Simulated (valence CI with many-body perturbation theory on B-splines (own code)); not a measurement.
**E1 transitions of Og³⁷⁺**

Level of theory: valence CI with perturbative core correlation (CI+MBPT): three valence electrons over a frozen Dirac-Fock core [Xe] 4f14 5d10, a basis of 8 s, 8 p, 9 d, 9 f, 6 g, 3 h, 2 i functions for each j, with the one-electron correlation potential Σ1 (screened to all orders), the two-electron term Σ2, the three-electron term Σ3, Breit, model QED; selected single and double excitations, second order for the rest (own B-spline code, finite nucleus).

No measured spectrum was set against this ion. As an estimate, large intervals hold to a few tenths of a per cent, small ones and those within an open d or f shell to about a per cent. The start configuration was taken from a lighter ion of the sequence.

Lines 101 to 150 of 194 in falling wavelength, among levels below 61.974 eV, chosen from the strongest by gf and those to the six lowest levels. Wavelengths and rates use the calculated energies. Electric multipoles are in the length gauge, E1 and E2 with the static RPA response of the core. Weak lines are less certain than strong ones. Lines between different terms over intervals too small for the method are left out, as are lines whose strength nearly cancels. The highest levels of a list are the least certain.

Levels are named by their leading jj configuration (3d3/2^4 stands for four electrons in 3d with j = 3/2), which in mixed levels can hold well under half, so a name can repeat and another be missing. Letters in brackets count levels of one name in rising energy.

```
λ vac (Å)                        Upper                       Lower   A (s⁻¹)  S (a.u.) with core polarisation  S without
    420.7      (5f5/2 5f7/2 6s) J=13/2  (5f5/2^2 5f7/2) J=11/2 [b]  1.06e+06                         5.47e-04   8.25e-04
    418.0          (5f7/2^2 6s) J=13/2  (5f5/2 5f7/2^2) J=11/2 [a]  1.79e+05                         9.03e-05   1.32e-04
    416.8          (5f7/2^2 6s) J=11/2   (5f5/2 5f7/2^2) J=9/2 [b]  6.01e+04                         2.57e-05   3.83e-05
    415.8  (5f5/2 5f7/2 6s) J=11/2 [a]   (5f5/2^2 5f7/2) J=9/2 [a]  1.77e+04                         7.52e-06   1.04e-05
    414.5           (5f7/2^2 6s) J=5/2   (5f5/2 5f7/2^2) J=3/2 [b]  6.06e+04                         1.28e-05   1.91e-05
    413.0   (5f5/2 5f7/2 6s) J=9/2 [b]   (5f5/2^2 5f7/2) J=7/2 [a]  2.40e+04                         8.33e-06   1.33e-05
    412.9   (5f5/2 5f7/2 6s) J=3/2 [a]   (5f5/2^2 5f7/2) J=3/2 [b]  2.92e+05                         4.06e-05   5.96e-05
    412.6   (5f5/2 5f7/2 6s) J=5/2 [b]   (5f5/2^2 5f7/2) J=3/2 [b]  3.69e+05                         7.67e-05   1.15e-04
    412.3   (5f5/2 5f7/2 6s) J=5/2 [a]   (5f5/2^2 5f7/2) J=7/2 [a]  8.07e+05                         1.67e-04   2.51e-04
    411.3   (5f5/2 5f7/2 6s) J=3/2 [a]   (5f5/2^2 5f7/2) J=5/2 [b]  7.64e+05                         1.05e-04   1.56e-04
    411.1   (5f5/2 5f7/2 6s) J=5/2 [b]   (5f5/2^2 5f7/2) J=5/2 [b]  4.75e+05                         9.78e-05   1.48e-04
    410.2           (5f5/2^2 6s) J=5/2             (5f5/2^3) J=3/2  1.88e+06                         3.84e-04   5.81e-04
    409.0   (5f5/2 5f7/2 6s) J=5/2 [a]   (5f5/2^2 5f7/2) J=3/2 [a]  1.22e+05                         2.48e-05   3.66e-05
    408.5  (5f5/2 5f7/2 6s) J=11/2 [b]  (5f5/2^2 5f7/2) J=11/2 [b]  1.02e+06                         4.13e-04   6.14e-04
    407.8   (5f5/2 5f7/2 6s) J=5/2 [a]   (5f5/2^2 5f7/2) J=5/2 [a]  1.38e+05                         2.76e-05   4.02e-05
    406.5           (5f5/2^2 6s) J=7/2             (5f5/2^3) J=9/2  5.54e+04                         1.47e-05   2.20e-05
    405.6   (5f5/2 5f7/2 6s) J=7/2 [a]   (5f5/2^2 5f7/2) J=9/2 [a]  1.02e+05                         2.68e-05   4.05e-05
    403.5   (5f5/2 5f7/2 6s) J=7/2 [b]   (5f5/2^2 5f7/2) J=7/2 [a]  1.19e+05                         3.09e-05   4.73e-05
    402.9           (5f7/2^2 6s) J=9/2   (5f5/2 5f7/2^2) J=9/2 [a]  4.37e+05                         1.41e-04   2.11e-04
    402.2      (5f5/2 5f7/2 6s) J=13/2      (5f5/2^2 5f7/2) J=15/2  8.51e+04                         3.82e-05   5.57e-05
    399.1   (5f5/2 5f7/2 6s) J=7/2 [b]   (5f5/2^2 5f7/2) J=5/2 [a]  2.03e+05                         5.11e-05   7.69e-05
    394.0          (5f7/2^2 6s) J=11/2  (5f5/2 5f7/2^2) J=11/2 [a]  4.53e+05                         1.64e-04   2.51e-04
    391.2   (5f5/2 5f7/2 6s) J=9/2 [b]   (5f5/2^2 5f7/2) J=9/2 [a]  2.52e+05                         7.44e-05   1.10e-04
    390.0   (5f5/2 5f7/2 6s) J=3/2 [b]   (5f5/2^2 5f7/2) J=3/2 [b]  5.05e+05                         5.91e-05   8.85e-05
    389.4  (5f5/2 5f7/2 6s) J=11/2 [a]  (5f5/2^2 5f7/2) J=11/2 [a]  1.05e+05                         3.67e-05   5.48e-05
    388.8           (5f5/2^2 6s) J=9/2             (5f5/2^3) J=9/2  2.28e+05                         6.62e-05   9.94e-05
    388.6   (5f5/2 5f7/2 6s) J=3/2 [b]   (5f5/2^2 5f7/2) J=5/2 [b]  6.43e+05                         7.45e-05   1.13e-04
    387.9           (5f7/2^2 6s) J=5/2   (5f5/2 5f7/2^2) J=5/2 [a]  1.20e+06                         2.08e-04   3.12e-04
    385.7   (5f5/2 5f7/2 6s) J=9/2 [a]  (5f5/2^2 5f7/2) J=11/2 [a]  1.49e+05                         4.22e-05   6.27e-05
    383.7           (5f7/2^2 6s) J=7/2   (5f5/2 5f7/2^2) J=9/2 [a]  7.18e+05                         1.60e-04   2.43e-04
    382.9          (5f7/2^2 6s) J=13/2  (5f5/2 5f7/2^2) J=13/2 [a]  1.85e+05                         7.16e-05   1.08e-04
    382.6   (5f5/2 5f7/2 6s) J=7/2 [b]   (5f5/2^2 5f7/2) J=9/2 [a]  5.97e+05                         1.32e-04   1.99e-04
    379.0      (5f5/2 5f7/2 6s) J=13/2      (5f5/2^2 5f7/2) J=13/2  2.96e+05                         1.11e-04   1.64e-04
    377.6   (5f5/2 5f7/2 6s) J=5/2 [b]   (5f5/2^2 5f7/2) J=7/2 [a]  3.30e+05                         5.26e-05   7.81e-05
    375.6       (5f5/2 5f7/2 6s) J=1/2   (5f5/2^2 5f7/2) J=3/2 [b]  3.06e+06                         1.60e-04   2.41e-04
    375.4       (5f5/2 5f7/2 6s) J=1/2       (5f5/2^2 5f7/2) J=1/2  5.39e+05                         2.82e-05   4.22e-05
    374.8   (5f5/2 5f7/2 6s) J=5/2 [b]   (5f5/2^2 5f7/2) J=3/2 [a]  1.18e+06                         1.84e-04   2.74e-04
    374.0   (5f5/2 5f7/2 6s) J=3/2 [a]   (5f5/2^2 5f7/2) J=5/2 [a]  2.86e+04                         2.95e-06   4.32e-06
    373.8   (5f5/2 5f7/2 6s) J=5/2 [b]   (5f5/2^2 5f7/2) J=5/2 [a]  2.95e+04                         4.56e-06   6.87e-06
    372.8           (5f7/2^2 6s) J=5/2   (5f5/2 5f7/2^2) J=3/2 [a]  1.15e+06                         1.76e-04   2.60e-04
    369.0  (5f5/2 5f7/2 6s) J=11/2 [b]      (5f5/2^2 5f7/2) J=13/2  5.69e+05                         1.69e-04   2.57e-04
    367.7   (5f5/2 5f7/2 6s) J=9/2 [b]  (5f5/2^2 5f7/2) J=11/2 [a]  8.35e+03                         2.05e-06   3.18e-06
    362.7          (5f7/2^2 6s) J=11/2  (5f5/2 5f7/2^2) J=13/2 [a]  5.62e+05                         1.59e-04   2.37e-04
    356.0   (5f5/2 5f7/2 6s) J=3/2 [b]   (5f5/2^2 5f7/2) J=3/2 [a]  2.16e+06                         1.92e-04   2.88e-04
    355.1   (5f5/2 5f7/2 6s) J=3/2 [b]   (5f5/2^2 5f7/2) J=5/2 [a]  9.44e+04                         8.35e-06   1.17e-05
    352.7  (5f5/2 5f7/2 6s) J=11/2 [b]   (5f5/2^2 5f7/2) J=9/2 [a]  2.65e+04                         6.89e-06   1.16e-05
    344.0       (5f5/2 5f7/2 6s) J=1/2   (5f5/2^2 5f7/2) J=3/2 [a]  1.21e+06                         4.86e-05   7.53e-05
    343.1           (5f5/2^2 6s) J=1/2             (5f5/2^3) J=3/2  1.51e+05                         6.00e-06   8.09e-06
    341.7      (5f5/2 5f7/2 6s) J=13/2  (5f5/2^2 5f7/2) J=11/2 [a]  5.06e+04                         1.39e-05   2.18e-05
    333.5  (5f5/2 5f7/2 6s) J=11/2 [b]  (5f5/2^2 5f7/2) J=11/2 [a]  5.00e+04                         1.10e-05   1.72e-05
```

Timing: the calculation behind this took 2.8 min (wall time) on one thread of Intel Xeon Platinum 8488C (Sapphire Rapids). The host was shared with other jobs.
